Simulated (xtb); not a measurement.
Species: C$_{3}$H$_{2}$O$_{2}$, SMILES `O=C1C=CO1` (charge 0, multiplicity 1).

Question: Give a relaxed geometry from GFN2-xTB in xtb 6.7.1.

Answer: One answer among several that fit: the end point of this relaxation (other conformers can exist; outside a Z-matrix the atoms follow the SMILES, hydrogens last).
Z-matrix (Å, degrees):
```
C
C 1 1.3369
H 1 1.0672 2 137.95
H 2 1.0720 1 140.69 3 0.00
O 2 1.4019 4 121.64 1 -180.00
C 5 1.4212 2 86.34 4 180.00
O 6 1.1763 5 128.73 2 -180.00
```
